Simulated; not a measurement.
Reactions of AlBH₅NO (`B[O][AlH][NH2]`).

Computed with an electronic-structure code on PBE0-D4/def2-TZVP structures; ΔE is electronic, products minus reactants. CCSD(T)/CBS is the MP2 limit (def2-TZVPP, def2-QZVPP) plus CCSD(T) − MP2 in def2-TZVPP, frozen cores. This one scheme is used for every species. DFT in def2-TZVPP. For Br, Se outer-core shells are correlated without core-valence functions, which leaves a few kJ/mol of doubt a bond. Scalar relativity is left out up to krypton. One conformer a species, not always the lowest. Close contacts that the SMILES don't draw, and that count in the energies: Br···B 2.40 Å in `B[SiH](Br)N=C`.

| reaction | B2PLYP (kJ/mol) | ωB97X-V (kJ/mol) | PBE-D4 (kJ/mol) | CCSD(T)/CBS(def2) (kJ/mol) |
| --- | --- | --- | --- | --- |
| `B[O][AlH][NH2]` + `C#CC(=N)Cl` → `C#[C][AlH][NH2]` + `BOC(=N)Cl` | 120 | 106 | 115 | 114 |
| `B[O][AlH][NH2]` + `N[SiH2]O[SiH2][SiH3]` → `BO[SiH2]N` + `[NH2][AlH][O][SiH2][SiH3]` | -1 | 1 | 1 | -1 |
| `B[O][AlH][NH2]` + `C=N[SiH2]Br` → `B[SiH](Br)N=C` + `[NH2][AlH][OH]` | 160 | 156 | 121 | 152 |
| `B[O][AlH][NH2]` + `C[SiH3]` → `[NH2][AlH][CH2][SiH3]` + `BO` | 133 | 125 | 112 | 124 |
| `B[O][AlH][NH2]` + `[SiH3][SiH]1[SiH2]S1` → `[NH2][AlH][SiH]1[SiH2]S1` + `BO[SiH3]` | 43 | 42 | 41 | 40 |
| `B[O][AlH][NH2]` + H₂ → `[NH2][AlH2]` + `BO` | 118 | 113 | 108 | 119 |
| `B[O][AlH][NH2]` + `[SiH3][SeH]` → `[NH2][AlH][SeH]` + `BO[SiH3]` | -5 | -6 | -2 | -8 |
| `B[O][AlH][NH2]` + CH₄ → `B[O][AlH][CH3]` + NH₃ | 101 | 97 | 90 | 98 |
| `B[O][AlH][NH2]` + `BC(C)C` → `BC(B)C` + `C[O][AlH][NH2]` | 183 | 177 | 171 | 183 |
| `B[O][AlH][NH2]` + `BNC` → `C[NH][AlH][NH2]` + `BOB` | 104 | 100 | 108 | 100 |

Largest T1 diagnostic: 0.014, for `[NH2][AlH][SiH]1[SiH2]S1`.

Wall times of runs on species here (2 to 14 atoms): PBE-D4/def2-TZVPP single point (29 runs), 0.1 to 7 s each on 2 to 4 threads, plus one NVIDIA H100 GPU for one of the runs; PBE0-D4/def2-TZVP vibrational analysis (25 runs), 0.15 s to 5.3 min each on 2 to 4 threads. They ran on various AMD EPYC, Arm Neoverse and Intel Xeon processors (where recorded). Some hosts and some GPUs were shared, so the times are rough. The program was a development build.
